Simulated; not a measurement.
# Nudged elastic band run: CH$_{5}$BrFNSi

input.yaml

```yaml
crystal:
  periodic: [false, false, false]
  atoms:
    - { symbol: C, position_ang: [-1.145721, 0.158583, -0.823055] }
    - { symbol: "N", position_ang: [-0.066549, -0.608829, -0.243358] }
    - { symbol: Si, position_ang: [1.100193, -0.089869, 0.872925] }
    - { symbol: F, position_ang: [0.517463, 0.153462, 2.367822] }
    - { symbol: Br, position_ang: [1.896713, 1.889663, 0.270576] }
    - { symbol: H, position_ang: [-1.213382, -0.001498, -1.911673] }
    - { symbol: H, position_ang: [-2.128293, -0.079146, -0.378759] }
    - { symbol: H, position_ang: [-0.962513, 1.232109, -0.66774] }
    - { symbol: H, position_ang: [-0.08648, -1.60085, -0.453771] }
    - { symbol: H, position_ang: [2.171569, -1.104826, 0.969934] }
basis:
  gaussian: { orbitals: def2-SVP }
hamiltonian:
  xc: pbe0
  dispersion: d4
neb:
  order_check: false
  images: 7
  f_tol: 0.05
  max_iterations: 60
  final_atoms:
    - { symbol: C, position_ang: [-0.98781936, -0.04567271, -0.44093039] }
    - { symbol: "N", position_ang: [0.22889956, -0.76760443, -0.04229034] }
    - { symbol: Si, position_ang: [1.52173448, 0.23075816, 1.24594291] }
    - { symbol: F, position_ang: [0.24105108, 1.09473965, 1.84759336] }
    - { symbol: Br, position_ang: [2.13447418, 1.62629417, -0.54098919] }
    - { symbol: H, position_ang: [-0.68526485, 0.88256189, -0.94257312] }
    - { symbol: H, position_ang: [-1.61296811, -0.64671859, -1.11723105] }
    - { symbol: H, position_ang: [-1.5521338, 0.22205192, 0.45962143] }
    - { symbol: H, position_ang: [0.80164088, -0.98635362, -0.86171758] }
    - { symbol: H, position_ang: [-0.00661406, -1.66125745, 0.39547499] }
  initial_path:
    images:
      - { positions_ang: [[-1.145721, 0.158583, -0.823055], [-0.066549, -0.608829, -0.243358], [1.100193, -0.089869, 0.872925], [0.517463, 0.153462, 2.367822], [1.896713, 1.889663, 0.270576], [-1.213382, -0.001498, -1.911673], [-2.128293, -0.079146, -0.378759], [-0.962513, 1.232109, -0.66774], [-0.08648, -1.60085, -0.453771], [2.171569, -1.104826, 0.969934]] }
      - { positions_ang: [[-1.13078788, 0.11116303, -0.75434392], [-0.03659458, -0.62412583, -0.20349214], [1.11988425, -0.05639714, 0.88603561], [0.51403611, 0.34148432, 2.28789527], [2.03624423, 1.76023226, 0.12364994], [-1.13373634, 0.21917995, -1.73342833], [-2.02499845, -0.22986209, -0.57079595], [-1.15342459, 1.01826553, -0.43433669], [0.07403336, -1.46079732, -0.54927061], [1.81834389, -1.13034371, 0.9509878]] }
      - { positions_ang: [[-1.11585476, 0.06374307, -0.68563284], [-0.00664016, -0.63942266, -0.16362628], [1.1395755, -0.02292529, 0.89914622], [0.51060923, 0.52950664, 2.20796855], [2.17577547, 1.63080153, -0.02327612], [-1.05409069, 0.43985791, -1.55518366], [-1.9217039, -0.38057819, -0.76283289], [-1.34433617, 0.80442205, -0.20093337], [0.23454671, -1.32074465, -0.64477022], [1.46511878, -1.15586141, 0.9320416]] }
      - { positions_ang: [[-1.10092164, 0.0163231, -0.61692176], [0.02331425, -0.65471949, -0.12376042], [1.15926675, 0.01054657, 0.91225683], [0.50718234, 0.71752896, 2.12804182], [2.3153067, 1.50137079, -0.17020218], [-0.97444503, 0.66053586, -1.37693898], [-1.81840936, -0.53129428, -0.95486984], [-1.53524776, 0.59057858, 0.03246994], [0.39506007, -1.18069197, -0.74026983], [1.11189367, -1.18137912, 0.9130954]] }
      - { positions_ang: [[-1.08598852, -0.03109687, -0.54821068], [0.05326867, -0.67001632, -0.08389455], [1.178958, 0.04401842, 0.92536744], [0.50375545, 0.90555128, 2.04811509], [2.45483793, 1.37194006, -0.31712824], [-0.89479937, 0.88121381, -1.19869431], [-1.71511481, -0.68201037, -1.14690678], [-1.72615934, 0.3767351, 0.26587326], [0.55557343, -1.04063929, -0.83576944], [0.75866856, -1.20689682, 0.8941492]] }
      - { positions_ang: [[-1.06144623, -0.03474083, -0.52139061], [0.09717639, -0.69441335, -0.0734935], [1.26465212, 0.09070336, 1.00551131], [0.43807936, 0.95284837, 1.99798466], [2.374747, 1.43552859, -0.37309347], [-0.84241574, 0.88155083, -1.13466402], [-1.68957813, -0.67318743, -1.13948785], [-1.68265296, 0.33806431, 0.3143103], [0.61709029, -1.02706788, -0.84225647], [0.5673479, -1.32048698, 0.76948065]] }
      - { positions_ang: [[-1.03690394, -0.03838479, -0.49457053], [0.14108412, -0.71881038, -0.06309245], [1.35034624, 0.13738829, 1.08565517], [0.37240327, 1.00014546, 1.94785422], [2.29465606, 1.49911712, -0.42905871], [-0.79003211, 0.88188785, -1.07063372], [-1.66404146, -0.66436448, -1.13206892], [-1.63914657, 0.29939351, 0.36274734], [0.67860715, -1.01349646, -0.84874351], [0.37602725, -1.43407713, 0.6448121]] }
      - { positions_ang: [[-1.01236165, -0.04202875, -0.46775046], [0.18499184, -0.7432074, -0.0526914], [1.43604036, 0.18407323, 1.16579904], [0.30672717, 1.04744256, 1.89772379], [2.21456512, 1.56270564, -0.48502395], [-0.73764848, 0.88222487, -1.00660342], [-1.63850479, -0.65554154, -1.12464998], [-1.59564018, 0.26072272, 0.41118439], [0.74012402, -0.99992504, -0.85523055], [0.18470659, -1.54766729, 0.52014354]] }
      - { positions_ang: [[-0.98781936, -0.04567271, -0.44093039], [0.22889956, -0.76760443, -0.04229034], [1.52173448, 0.23075816, 1.24594291], [0.24105108, 1.09473965, 1.84759336], [2.13447418, 1.62629417, -0.54098919], [-0.68526485, 0.88256189, -0.94257312], [-1.61296811, -0.64671859, -1.11723105], [-1.5521338, 0.22205192, 0.45962143], [0.80164088, -0.98635362, -0.86171758], [-0.00661406, -1.66125745, 0.39547499]] }
```

Run as:

```bash
$ dft run input.yaml --threads 2 --pin off --max-ram 3072MiB --backend cpu --events-out ev --progress --plain --runs-dir out
```

Output, in part (warnings, iteration lines, the closing report on the highest movable image, with atoms numbered from 0):

```
NEB end point (image 0): max|allowed force component| = 1.111e-2 eV/Å (the criterion of neb.relax_end_points is 1.000e-2)
NEB end point (image 8): max|allowed force component| = 9.111e-3 eV/Å (the criterion of neb.relax_end_points is 1.000e-2)
NEB iter   1: max|band force component| = 1.093e1 eV/Å  barrier→ = 5.3611 eV  barrier← = 4.4510 eV  Δτ_max = 0.1986 Å  (235 SCF iters)
NEB iter   2: max|band force component| = 4.288e0 eV/Å  barrier→ = 3.0465 eV  barrier← = 2.1363 eV  Δτ_max = 0.1991 Å  (193 SCF iters)
NEB iter   3: max|band force component| = 1.708e0 eV/Å  barrier→ = 2.8321 eV  barrier← = 1.9220 eV  Δτ_max = 0.1972 Å  (192 SCF iters)
NEB iter   4: max|band force component| = 8.866e-1 eV/Å  barrier→ = 2.9571 eV  barrier← = 2.0469 eV  Δτ_max = 0.1993 Å  (193 SCF iters)
NEB iter   5: max|band force component| = 8.929e-1 eV/Å  barrier→ = 3.0591 eV  barrier← = 2.1489 eV  Δτ_max = 0.0868 Å  (192 SCF iters)
NEB iter   6: max|band force component| = 9.601e-1 eV/Å  barrier→ = 2.9144 eV  barrier← = 2.0042 eV  Δτ_max = 0.0438 Å  (190 SCF iters)
NEB iter   7: max|band force component| = 6.848e-1 eV/Å  barrier→ = 2.8187 eV  barrier← = 1.9085 eV  Δτ_max = 0.0898 Å  (185 SCF iters)
NEB iter   8: max|band force component| = 6.655e-1 eV/Å  barrier→ = 2.5793 eV  barrier← = 1.6691 eV  Δτ_max = 0.0744 Å  (187 SCF iters)
NEB iter   9: max|band force component| = 5.409e-1 eV/Å  barrier→ = 2.3464 eV  barrier← = 1.4362 eV  Δτ_max = 0.0397 Å  (188 SCF iters)
NEB iter  10: max|band force component| = 1.833e0 eV/Å  barrier→ = 2.2682 eV  barrier← = 1.3580 eV  CI = image 5  Δτ_max = 0.0871 Å  (181 SCF iters)
NEB iter  11: max|band force component| = 1.776e0 eV/Å  barrier→ = 2.5785 eV  barrier← = 1.6683 eV  CI = image 5  Δτ_max = 0.1740 Å  (186 SCF iters)
NEB iter  12: max|band force component| = 3.343e-1 eV/Å  barrier→ = 2.8826 eV  barrier← = 1.9725 eV  CI = image 5  Δτ_max = 0.1438 Å  (187 SCF iters)
NEB iter  13: max|band force component| = 3.244e-1 eV/Å  barrier→ = 2.8683 eV  barrier← = 1.9581 eV  CI = image 5  Δτ_max = 0.1143 Å  (183 SCF iters)
NEB iter  14: max|band force component| = 2.832e-1 eV/Å  barrier→ = 2.8586 eV  barrier← = 1.9485 eV  CI = image 5  Δτ_max = 0.0406 Å  (185 SCF iters)
NEB iter  15: max|band force component| = 1.624e-1 eV/Å  barrier→ = 2.8544 eV  barrier← = 1.9442 eV  CI = image 5  Δτ_max = 0.0321 Å  (178 SCF iters)
NEB iter  16: max|band force component| = 1.158e-1 eV/Å  barrier→ = 2.8539 eV  barrier← = 1.9438 eV  CI = image 5  Δτ_max = 0.0125 Å  (163 SCF iters)
NEB iter  17: max|band force component| = 2.566e-2 eV/Å  barrier→ = 2.8536 eV  barrier← = 1.9434 eV  CI = image 5  Δτ_max = 0.0000 Å  (340 SCF iters)
Total energy: -83218.22364576 eV, -3058.2133116437 hartree
Atom 0 at    -1.179506    -0.041377    -0.546262 Å, force     0.027641    -0.013892     0.006895 eV/Å
Atom 1 at     0.146496    -0.558231    -0.251561 Å, force    -0.007280     0.002441    -0.005392 eV/Å
Atom 2 at     1.348080     0.080902     1.003595 Å, force     0.006190     0.017079     0.009968 eV/Å
Atom 3 at     0.310514     1.048165     1.821418 Å, force     0.003765     0.001595    -0.000557 eV/Å
Atom 4 at     2.795059     1.514275     0.015785 Å, force     0.000286     0.000372    -0.000695 eV/Å
Atom 5 at    -1.134593     0.753561    -1.310103 Å, force    -0.004476     0.004182    -0.001020 eV/Å
Atom 6 at    -1.850946    -0.836924    -0.901571 Å, force    -0.006645     0.001112    -0.003244 eV/Å
Atom 7 at    -1.596376     0.399535     0.369347 Å, force    -0.008957     0.002706     0.001142 eV/Å
Atom 8 at     0.593209    -1.041766    -1.032526 Å, force    -0.001899    -0.002953     0.000076 eV/Å
Atom 9 at     0.651063    -1.369341     0.834780 Å, force    -0.008624    -0.012641    -0.007172 eV/Å
Dipole moment:    -0.481742    -0.465515    -0.471661 e Å
```

It converged. Neighbouring images differ by up to 2.1 eV, so the band resolves the path poorly. A vibrational analysis at the climbing image gives one clearly imaginary mode, 1454i cm⁻¹: a first-order saddle point. The orbitals stay closed-shell, which can raise the energy where a bond breaks towards radicals; this wasn't checked here.

Final band (atoms are numbered from 1 in the order of the input):

```csv
image,path coordinate (Å),energy (eV),Si3–H10 (Å),N2–H10 (Å)
0,0.00,0.00,1.48,2.59
1,0.84,0.01,1.48,2.59
2,1.68,0.02,1.48,2.60
3,2.52,0.05,1.48,2.62
4,3.36,0.78,1.47,2.20
5,4.20,2.85,1.62,1.45
6,4.82,1.38,2.10,1.04
7,5.43,0.97,2.49,1.02
8,6.05,0.91,2.58,1.02
```

Time of the run: 2.4 min on 2 threads of AMD EPYC 9R45 96-Core Processor (Zen 5), with other jobs on the host, peak memory 0.34 GiB.
